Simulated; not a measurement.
Species: Cu V. Configuration: [Ne] 3s2 3p5 3d8 (not the ground configuration).

Calculated with a radial shooting solver on a logarithmic mesh with Libxc functionals: scalar-relativistic Kohn-Sham, revPBE, spin-polarised, spherical densities, finite nucleus; open shells are filled with parallel spins first; Fermi nuclear charge, rms radius 3.8823 fm.

Energy parts (hartree):
| part | energy |
|---|---|
| total | -1647.84370 |
| kinetic | 1672.54974 |
| electron-nucleus | -3903.25811 |
| Hartree | 648.38685 |
| exchange-correlation | -65.52218 |

Orbitals (lengths in bohr, moments of r in powers of bohr):
orbital,occ.,eigenvalue (hartree),<r>,<r^4>
1s up,1,-328.1079,0.05212,0.00003436
1s down,1,-328.0868,0.05212,0.00003436
2s up,1,-41.78704,0.2352,0.007405
2s down,1,-41.72132,0.2349,0.007367
2p up,3,-36.44126,0.2064,0.005523
2p down,3,-36.37956,0.2062,0.005491
3s up,1,-6.85827,0.6972,0.4986
3s down,1,-6.69808,0.7001,0.5094
3p up,3,-5.26902,0.7228,0.6369
3p down,2,-5.11237,0.7274,0.6590
3d up,5,-2.69367,0.7955,1.335
3d down,3,-2.54958,0.8116,1.490
4s up,0,-1.78853,1.898,24.18
4s down,0,-1.75317,1.924,25.47
4p up,0,-1.42772,2.132,39.07
4p down,0,-1.39983,2.164,41.35

The highest occupied level is 3d down at -69.377 eV. The electron density at the nucleus is 2.243e+04 e/bohr^3 (large components only). Summed over all electrons, <r^2> = 11.05 bohr^2, which gives a Langevin (diamagnetic) susceptibility term of -8.76 x 10^-6 cm^3/mol. The spin density at the nucleus is -0.716 e/bohr^3 (1s -0.906, 2s -1.508, 3s 1.698). The density falls to 0.001 e/bohr^3 at r = 2.45 bohr. Spin moment in Bohr magnetons: 3.

The calculation behind this took 0.15 s (wall time) on one thread (processor not recorded).
